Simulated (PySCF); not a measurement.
Isomers of C8H17P.

All values: PBE0/pcSseg-1 (PySCF) at GFN2-xTB geometries, gas phase, one conformer each.

(1) Rank by the highest Hirshfeld charge on any atom, lowest value first.
A. `[CH3:1][CH:2]=[P@@:3]1([CH2:4][CH3:5])[CH2:6][CH2:7][C@@H:8]1[CH3:9]` with C2–P3–C4–C5 44°, C2–P3–C6–C7 154°, P3–C6–C7–C8 -18°, C6–C7–C8–C9 146°, C2–P3–C8–C7 -123°
B. `[CH2:1]=[P@@:2]1([CH3:3])[CH2:4][CH2:5][CH2:6][C@H:7]1[CH2:8][CH3:9]` with C6–C7–C8–C9 -177°, C1–P2–C4–C5 151°, P2–C4–C5–C6 -37°, C4–C5–C6–C7 52°, C5–C6–C7–C8 -161°
C. `[CH3:1][CH2:2][CH2:3][P:4]1[CH2:5][CH:6]([CH2:7][CH3:8])[CH2:9]1` with C1–C2–C3–P4 -178°, C2–C3–P4–C5 87°, C5–C6–C7–C8 69°, C3–P4–C5–C6 84°, P4–C5–C6–C7 135°, C5–C6–C9–P4 -14°, C3–P4–C9–C6 -85°
D. `[CH2:1]=[C:2]([CH3:3])[P:4]([CH2:5][CH3:6])[CH2:7][CH2:8][CH3:9]` with C1–C2–P4–C5 118°, C2–P4–C5–C6 -69°, C2–P4–C7–C8 73°, P4–C7–C8–C9 177°
E. `C[C@@H]1[C@@H](C)P1C(C)(C)C`
F. `[CH3:1][CH2:2][C:3]([CH3:4])([CH3:5])[P:6]=[C:7]([CH3:8])[CH3:9]` with C1–C2–C3–C4 59°, C2–C3–P6–C7 -61°

(2) Rank by dipole moment, highest first.
A. `[CH2:1]=[P@@:2]1([CH3:3])[CH2:4][CH2:5][CH2:6][C@H:7]1[CH2:8][CH3:9]` with C6–C7–C8–C9 -177°, C1–P2–C4–C5 151°, P2–C4–C5–C6 -37°, C4–C5–C6–C7 52°, C5–C6–C7–C8 -161°
B. `[CH2:1]=[CH:2][CH2:3][P@@:4]([CH3:5])(=[CH:6][CH3:7])[CH2:8][CH3:9]` with C1–C2–C3–P4 -95°, C2–C3–P4–C5 57°, C3–P4–C8–C9 174°
C. `[CH3:1][C:2]([CH3:3])=[P:4][CH2:5][C:6]([CH3:7])([CH3:8])[CH3:9]` with C2–P4–C5–C6 180°
D. `[CH3:1][CH:2]=[P@@:3]1([CH2:4][CH3:5])[CH2:6][CH2:7][C@@H:8]1[CH3:9]` with C2–P3–C4–C5 44°, C2–P3–C6–C7 154°, P3–C6–C7–C8 -18°, C6–C7–C8–C9 146°, C2–P3–C8–C7 -123°
E. `[CH3:1][CH2:2][P:3]1[CH2:4][CH2:5][CH:6]([CH3:7])[CH2:8][CH2:9]1` with C1–C2–P3–C4 174°, C2–P3–C4–C5 -160°, P3–C4–C5–C6 66°, C4–C5–C6–C7 175°, C5–C6–C8–C9 62°
F. `C[C@@H]1[C@@H](C)P1C(C)(C)C`

(3) Rank by HOMO–LUMO gap, lowest first.
A. `[CH3:1][CH2:2][CH2:3][P:4]1[CH2:5][CH:6]([CH2:7][CH3:8])[CH2:9]1` with C1–C2–C3–P4 -178°, C2–C3–P4–C5 87°, C5–C6–C7–C8 69°, C3–P4–C5–C6 84°, P4–C5–C6–C7 135°, C5–C6–C9–P4 -14°, C3–P4–C9–C6 -85°
B. `[CH2:1]=[P@@:2]1([CH3:3])[CH2:4][CH2:5][CH2:6][C@H:7]1[CH2:8][CH3:9]` with C6–C7–C8–C9 -177°, C1–P2–C4–C5 151°, P2–C4–C5–C6 -37°, C4–C5–C6–C7 52°, C5–C6–C7–C8 -161°
C. `[CH2:1]=[CH:2][CH2:3][P@@:4]([CH3:5])(=[CH:6][CH3:7])[CH2:8][CH3:9]` with C1–C2–C3–P4 -95°, C2–C3–P4–C5 57°, C3–P4–C8–C9 174°
D. `[CH2:1]=[C:2]([CH3:3])[P:4]([CH2:5][CH3:6])[CH2:7][CH2:8][CH3:9]` with C1–C2–P4–C5 118°, C2–P4–C5–C6 -69°, C2–P4–C7–C8 73°, P4–C7–C8–C9 177°
E. `[CH3:1][CH2:2][CH2:3][P:4]([CH2:5][CH3:6])[CH:7]1[CH2:8][CH2:9]1` with C1–C2–C3–P4 -175°, C2–C3–P4–C5 -176°, C3–P4–C5–C6 176°, C3–P4–C7–C8 166°
F. `[CH2:1]=[CH:2][CH2:3][P:4]([CH2:5][CH3:6])[CH2:7][CH2:8][CH3:9]` with C1–C2–C3–P4 -113°, C2–C3–P4–C5 174°, C3–P4–C5–C6 81°, C3–P4–C7–C8 -177°, P4–C7–C8–C9 178°

## Answers

(1) F (+0.079 e), E (+0.104 e), C (+0.134 e), D (+0.152 e), A (+0.343 e), B (+0.368 e).

(2) A (3.17 D), D (2.40 D), B (2.24 D), C (1.62 D), F (1.46 D), E (1.29 D).

(3) C (4.58 eV), B (6.01 eV), D (6.49 eV), F (6.82 eV), A (7.10 eV), E (7.67 eV).

All values together:

```csv
SMILES,μ (D),HOMO (eV),LUMO (eV),lowest IAO charge (e),highest IAO charge (e),lowest Hirshfeld charge (e),highest Hirshfeld charge (e)
CCCP(CC)C1CC1,1.20,-6.54,1.13,-0.429 (C),+0.480 (P),-0.123 (C),+0.158 (P)
CCP1CCC(C)CC1,1.29,-6.45,1.08,-0.437 (C),+0.462 (P),-0.122 (C),+0.143 (P)
CCC(C)(C)P=C(C)C,1.69,-6.58,-1.12,-0.418 (C),+0.259 (P),-0.126 (C),+0.079 (P)
C=CC[P@@](C)(=CC)CC,2.24,-4.72,-0.14,-0.713 (C),+1.138 (P),-0.235 (C),+0.369 (P)
CCCP1CC(CC)C1,1.42,-6.29,0.82,-0.443 (C),+0.447 (P),-0.120 (C),+0.134 (P)
C=C(C)P(CC)C(C)C,1.44,-6.49,0.04,-0.428 (C),+0.457 (P),-0.126 (C),+0.156 (P)
C=[P@@]1(C)CCC[C@H]1CC,3.17,-5.13,0.88,-0.907 (C),+1.128 (P),-0.325 (C),+0.368 (P)
CC=[P@@]1(CC)CC[C@@H]1C,2.40,-4.81,0.72,-0.684 (C),+1.079 (P),-0.225 (C),+0.343 (P)
C=CCP(CC)CCC,1.15,-6.54,0.29,-0.432 (C),+0.467 (P),-0.121 (C),+0.153 (P)
C=C(C)P(CC)CCC,1.40,-6.47,0.03,-0.432 (C),+0.472 (P),-0.125 (C),+0.152 (P)
CC(C)=PCC(C)(C)C,1.62,-6.47,-1.02,-0.431 (C),+0.269 (P),-0.124 (C),+0.078 (P)
C[C@@H]1[C@@H](C)P1C(C)(C)C,1.46,-6.55,0.73,-0.415 (C),+0.319 (P),-0.126 (C),+0.104 (P)
```

Conformers: `[CH3:1][CH2:2][CH2:3][P:4]([CH2:5][CH3:6])[CH:7]1[CH2:8][CH2:9]1` with C1–C2–C3–P4 -175°, C2–C3–P4–C5 -176°, C3–P4–C5–C6 176°, C3–P4–C7–C8 166°; `[CH3:1][CH2:2][P:3]1[CH2:4][CH2:5][CH:6]([CH3:7])[CH2:8][CH2:9]1` with C1–C2–P3–C4 174°, C2–P3–C4–C5 -160°, P3–C4–C5–C6 66°, C4–C5–C6–C7 175°, C5–C6–C8–C9 62°; `[CH3:1][CH2:2][C:3]([CH3:4])([CH3:5])[P:6]=[C:7]([CH3:8])[CH3:9]` with C1–C2–C3–C4 59°, C2–C3–P6–C7 -61°; `[CH2:1]=[CH:2][CH2:3][P@@:4]([CH3:5])(=[CH:6][CH3:7])[CH2:8][CH3:9]` with C1–C2–C3–P4 -95°, C2–C3–P4–C5 57°, C3–P4–C8–C9 174°; `[CH3:1][CH2:2][CH2:3][P:4]1[CH2:5][CH:6]([CH2:7][CH3:8])[CH2:9]1` with C1–C2–C3–P4 -178°, C2–C3–P4–C5 87°, C5–C6–C7–C8 69°, C3–P4–C5–C6 84°, P4–C5–C6–C7 135°, C5–C6–C9–P4 -14°, C3–P4–C9–C6 -85°; `[CH2:1]=[C:2]([CH3:3])[P:4]([CH2:5][CH3:6])[CH:7]([CH3:8])[CH3:9]` with C1–C2–P4–C5 133°, C2–P4–C5–C6 -68°, C2–P4–C7–C8 63°; `[CH2:1]=[P@@:2]1([CH3:3])[CH2:4][CH2:5][CH2:6][C@H:7]1[CH2:8][CH3:9]` with C6–C7–C8–C9 -177°, C1–P2–C4–C5 151°, P2–C4–C5–C6 -37°, C4–C5–C6–C7 52°, C5–C6–C7–C8 -161°; `[CH3:1][CH:2]=[P@@:3]1([CH2:4][CH3:5])[CH2:6][CH2:7][C@@H:8]1[CH3:9]` with C2–P3–C4–C5 44°, C2–P3–C6–C7 154°, P3–C6–C7–C8 -18°, C6–C7–C8–C9 146°, C2–P3–C8–C7 -123°; `[CH2:1]=[CH:2][CH2:3][P:4]([CH2:5][CH3:6])[CH2:7][CH2:8][CH3:9]` with C1–C2–C3–P4 -113°, C2–C3–P4–C5 174°, C3–P4–C5–C6 81°, C3–P4–C7–C8 -177°, P4–C7–C8–C9 178°; `[CH2:1]=[C:2]([CH3:3])[P:4]([CH2:5][CH3:6])[CH2:7][CH2:8][CH3:9]` with C1–C2–P4–C5 118°, C2–P4–C5–C6 -69°, C2–P4–C7–C8 73°, P4–C7–C8–C9 177°; `[CH3:1][C:2]([CH3:3])=[P:4][CH2:5][C:6]([CH3:7])([CH3:8])[CH3:9]` with C2–P4–C5–C6 180°.

Time and hardware: 12 timed runs behind this (PBE0/pcSseg-1 NMR shielding; inputs of 26 atoms) took 57 s to 3 min of wall time each (median 97 s), on one thread of various Arm Neoverse and Intel Xeon processors (where recorded). Some hosts were shared with other jobs, which can slow a run.
